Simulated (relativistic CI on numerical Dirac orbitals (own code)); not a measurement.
Method of calculation: Dirac-Coulomb-Breit CI, orbitals from a KLI potential per configuration, model QED, unscaled Slater integrals (own radial code, finite nucleus).

CI space (outside the closed core [Ne]): 3s2, 3s.3p, 3p2, 3s.3d, 3d2, 3p.3d, 3p.4s, 3s.4s, 3d.4s, 3s.4p, 3s.4d, 3s.4f, 3s.5s, 3s.5p, 4s2, 3s.5d, 3s.5f, 3s.5g, 3s.6s, 3s.6p, 3s.6d. Levels of other configurations are missing.

At this charge energies of transitions that change n are usually good to better than 1 %, and those within a shell (Δn = 0) to a few per cent.

Outline of the computed level scheme of Bk LXXXVI. Lowest level of each configuration: 3s2 1S_0 at 0.00 eV; 3s.3p 3P°_0 at 222.06 eV; 3p2 3P_0 at 524.82 eV; 3s.3d 3D_1 at 1921.76 eV; 3p.3d 3F°_2 at 2158.19 eV; 3d2 3F_2 at 3864.12 eV; 3s.4s 3S_1 at 6343.65 eV; 3s.4p 3P°_0 at 6457.77 eV; 3p.4s 3P°_0 at 6604.66 eV.

Some strong electric-dipole decays among the lowest 43 levels: 3s.4s 1S_0 → 3s.3p 1P°_1 (2.2e+14 s⁻¹); 3p.4s 3P°_0 → 3p2 3P_1 (2.1e+14 s⁻¹); 3s.4s 3S_1 → 3s.3p 3P°_2 (1.8e+14 s⁻¹); 3s.4p 3P°_1 → 3s2 1S_0 (1.6e+14 s⁻¹); 3p.4s 3P°_1 → 3p2 1D_2 (1.2e+14 s⁻¹); 3s.4p 1P°_1 → 3s2 1S_0 (1.1e+14 s⁻¹); 3p.4s 3P°_1 → 3s.3d 3D_2 (5.8e+13 s⁻¹); 3p2 1S_0 → 3s.3p 1P°_1 (5.3e+13 s⁻¹).

LS names give the leading component of a level, which can be under half, so a name can repeat, a term be missing and a line seem to break the LS rules.

The run behind this took 1.2 s (wall time) on one thread (processor not recorded).
